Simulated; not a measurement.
**Energy profile**

The step: CH₅NOSi ([NH2][C]([O])[SiH3]) + H₂O → CH₅NOSi ([NH][C]([OH])[SiH3]) + H₂O; bonds formed: H1–O7, O5–H6; bonds broken: H1–N2, H6–O7 (atoms numbered as in the saddle structure below).

H1  (-0.736, 1.583, -0.701)
N2  (-0.723, 0.799, 0.336)
C3  (0.046, -0.207, 0.027)
Si4  (0.419, -1.670, 1.191)
O5  (0.609, -0.257, -1.129)
H6  (0.235, 0.738, -1.684)
O7  (-0.405, 1.780, -1.833)
H8  (-1.146, 0.787, 1.251)
H9  (-0.057, -2.919, 0.551)
H10  (-0.293, -1.447, 2.478)
H11  (1.882, -1.733, 1.420)
H12  (0.169, 2.546, -1.908)
(Å)

Electronic energies by CCSD(T) at an estimated basis limit (MP2 extrapolated from triple and quadruple zeta, plus CCSD(T) − MP2 in triple zeta), on PBE0-D4/def2-TZVP structures; CH$_{7}$NO$_{2}$Si, closed shell; no counterpoise correction. Basis: def2-TZVPP and def2-QZVPP; cores frozen in the correlated methods. Extrapolation: Hartree–Fock as exp(−7.88 √X), correlation as X^−2.97.

(1) Give the profile in eV, counted from the separated reactants. (Judge from chemistry; the value comes from the calculation.)

The T1 diagnostic stays at or below 0.017.

Results:

(1) By the calculation:
```csv
point,eV
"separated: CH$_{5}$NOSi (linked as [NH2][C]([O])[SiH3]; H1, N2, C3, Si4, O5, H8, H9, H10, H11; singlet) + H$_{2}$O (H6, O7, H12; singlet)",0.000
start structure,-0.427
saddle,0.514
end structure,-0.066
"separated: H$_{2}$O (H1, O7, H12; singlet) + CH$_{5}$NOSi (linked as [NH][C]([OH])[SiH3]; N2, C3, Si4, O5, H6, H8, H9, H10, H11; singlet)",0.393
```

For scale, one of the runs: CCSD(T)/def2-TZVPP, 264 basis functions, launched by `dft run in.yaml --threads 8 --pin off --events-out ev --progress --plain --max-ram 19148MiB`. Time: 23 s of wall clock on 8 CPU threads of an Intel Xeon 6975P-C; the host was shared. Peak host memory: 7.3 GiB.
